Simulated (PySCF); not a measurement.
# `CS(C#CC#CC=C)(=O)=O`, C$_{7}$H$_{6}$O$_{2}$S

Cartesian coordinates in Å; atom numbers follow the order of the lines, from 1:
```xyz
16

C     4.094   -1.512    1.840
C     3.480   -0.334    1.919
C     2.265   -0.055    1.276
C     1.215    0.196    0.722
C     0.055    0.493    0.092
C    -1.002    0.728   -0.451
S    -2.434    1.207   -1.323
C    -3.650   -0.006   -0.741
O    -2.808    2.515   -0.869
O    -2.185    1.000   -2.721
H     3.680   -2.325    1.267
H     5.027   -1.694    2.344
H     3.898    0.485    2.494
H    -4.591    0.207   -1.234
H    -3.300   -0.996   -1.007
H    -3.753    0.100    0.332
```

Computed with TDDFT CAM-B3LYP/def2-SVPD excited states, vertical, gas phase in PySCF 2.14.0. Geometry: GFN2-xTB.

Problem. Give the one- and two-photon strengths of the lowest singlets.

Solution. δ for parallel linear polarisation; σ at the peak of a Lorentzian of half width 0.1 eV, single beam; Ω is circular over linear.
```
state  E (eV)      f  photon λ (nm)  δ (au)  σ (GM)     Ω                                  main
   S1    4.03  0.018            616    2.29    0.01  0.65      HOMO−1→LUMO 0.63, HOMO→LUMO 0.21
   S2    4.30  0.072            577    15.8    0.11  0.71      HOMO−1→LUMO 0.29, HOMO→LUMO 0.28
   S3    4.43  0.058            560    7.61    0.06  0.62  HOMO→LUMO+1 0.58, HOMO−1→LUMO+1 0.18
   S4    6.05  1.284            410    14.1    0.19  1.12    HOMO−1→LUMO+1 0.34, HOMO→LUMO 0.23
   S5    6.38  0.229            388    81.7    1.22  0.66  HOMO−1→LUMO+3 0.26, HOMO−7→LUMO 0.22
```

Among these, the strongest one-photon state is S4, the strongest two-photon state S5, with a dipole change of 3.5 D (relaxed, norm of the difference vector).

The PySCF run behind this (16 atoms in its input) took 83 s of wall time on one thread of Arm Neoverse V2. The host was shared with other jobs, which can slow a run.
